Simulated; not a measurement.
Reactions of C2H8ClNSi (`C[Si](C)(N)Cl`).

Gas-phase electronic energies from the program, PBE0-D4/def2-TZVP geometries. CCSD(T)/CBS adds triple-zeta CCSD(T) − MP2 to the extrapolated MP2 energy (def2 sets, frozen cores). This one scheme is used for every species. Each species was taken in one conformer, which may not be the lowest.

Question: Order these by ΔE at CCSD(T)/CBS, lowest first. (An estimate is asked.)
A. `C[Si](C)(N)Cl` + H–F → `C[Si](C)(N)F` + HCl
B. `C[Si](C)(N)Cl` + H₂S → `C[Si](N)(S)Cl` + CH₄
C. `C[Si](C)(N)Cl` + CH₄ → `C[Si](C)(C)N` + HCl
D. `C[Si](C)(N)Cl` + H–F → `C[Si](N)(F)Cl` + CH₄
E. `C[Si](C)(N)Cl` + CH₃OH → `CO[Si](C)(N)Cl` + CH₄
F. `C[Si](C)(N)Cl` + PH₃ → `C[Si](C)(P)Cl` + NH₃
G. `C[Si](C)(N)Cl` + H₂S → `C[Si](C)(N)S` + HCl
H. `C[Si](C)(N)Cl` + NH₃ → `C[Si](C)(N)N` + HCl

Answer: D (-149.0 kJ/mol), E (-113.5 kJ/mol), B (-64.4 kJ/mol), A (-40.1 kJ/mol), F (+41.7 kJ/mol), G (+50.3 kJ/mol), H (+60.5 kJ/mol), C (+128.0 kJ/mol).

Largest T1 diagnostic: 0.013, for PH₃.

Wall times of runs on species here: PBE0-D4/def2-TZVP vibrational analysis (13 runs), 1.2 s to 4.1 min each. They ran on 2 to 8 threads of various AMD EPYC, Arm Neoverse and Intel Xeon processors (where recorded). Some shared hosts; development build.
